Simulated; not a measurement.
Reactions of ClFHIn, SMILES `[F][InH][Cl]`.

Computed with an electronic-structure code on PBE0-D4/def2-TZVP structures; ΔE is electronic, products minus reactants. CCSD(T)/CBS adds triple-zeta CCSD(T) − MP2 to the extrapolated MP2 energy (def2 sets, frozen cores). This one scheme is used for every species, atoms too. Open shells (•) are unrestricted, without spin–orbit coupling. Spin–orbit coupling would lower the free atoms: a little for F. def2 core potentials past Kr. Bonds to I, In, Sn are less sure, by a few kJ/mol each and by 10 to 20 or more in all where they break to atoms, as the def2 sets lack core-valence functions. One conformer a species, not always the lowest.

Task: Order these by ΔE at CCSD(T)/CBS, lowest first. (An estimate is asked.)
A. `[F][InH][Cl]` + `[CH3][SnH2][SiH3]` → `[CH3][SnH2][SiH2][InH][Cl]` + H–F
B. `[F][InH][Cl]` + `CC=N` → `C[C](=N)[InH][Cl]` + H–F
C. `[F][InH][Cl]` + `CC(C)N` → `CC(C)[NH][InH][F]` + HCl
D. `[F][InH][Cl]` → F• + `[Cl][InH]`•
E. `[F][InH][Cl]` + NH₃ → `[NH2][InH][Cl]` + H–F
F. `[F][InH][Cl]` + HI → `[F][InH][I]` + HCl

Result: F (-0.34 eV), A (+0.03 eV), E (+0.43 eV), B (+0.73 eV), C (+0.95 eV), D (+5.05 eV).

Largest T1 diagnostic: 0.018, for `[Cl][InH]`•.

Wall times of runs on species here: PBE0-D4/def2-TZVP vibrational analysis (13 runs), 1.2 s to 2.5 min each. They ran on 2 to 4 threads of various AMD EPYC, Arm Neoverse and Intel Xeon processors (where recorded), plus one NVIDIA H100 GPU for one of the runs. Some shared hosts and GPUs; development build.
